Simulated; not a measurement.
Born–Oppenheimer molecular dynamics of CHGaO$_{2}$ (5 atoms, charge 0, multiplicity 1). It starts from a relaxed structure.

These are results of an electronic-structure code, RKS B3LYP/def2-SVP, not measurements.

```
ensemble             : NVT, Langevin thermostat
time step            : 1 fs
steps asked          : 150
set temperature      : 100 K
friction             : 0.05 /fs
temperature schedule : 37 steps to 100 K, then 113 steps to 10 K
seed                 : 147520
```

First frame:

```xyz
5
Properties=species:S:1:pos:R:3
O 1.649 -1.670 1.533
C 0.910 -1.062 0.876
O 0.167 -0.453 0.216
Ga -0.709 2.044 -1.050
H -1.967 1.068 -1.617
```

Problem. What does the run give?

Solution. All steps were run.

- steps done: 150
- time covered: 150 fs
- mean temperature over the second half: 50 K
- spread of the potential energy over the second half: 1.0 meV per atom
- mean potential energy of the second half above the start: 2.5 meV per atom

The schedule's set-point averaged 40 K over the second half and the system 50 K, so it lags behind the ramp. A run of 0.15 ps of so small a system gives no equilibrium averages.

Problem. What happens to the structure?

Solution. The same pairs are bonded in the first frame and the last. Pairs count as bonded within 1.25 times the sum of covalent radii (0.12 Å more for H–H). This is one draw of velocities; another would differ in detail.

Problem. How do temperature and energy run in time?

Solution. 
| time (fs) | T (K) | potential energy less start (eV) |
| --- | --- | --- |
| 0 | 80 | 0.000 |
| 12 | 97 | 0.014 |
| 24 | 89 | 0.008 |
| 36 | 163 | 0.023 |
| 48 | 68 | 0.016 |
| 60 | 110 | 0.029 |
| 72 | 74 | 0.011 |
| 84 | 88 | 0.008 |
| 96 | 65 | 0.016 |
| 108 | 70 | 0.010 |
| 120 | 36 | 0.012 |
| 132 | 28 | 0.007 |
| 144 | 12 | 0.010 |

Run time: 7.1 min on 1 thread of Arm Neoverse N1, with other jobs on the host, peak memory 0.16 GiB.
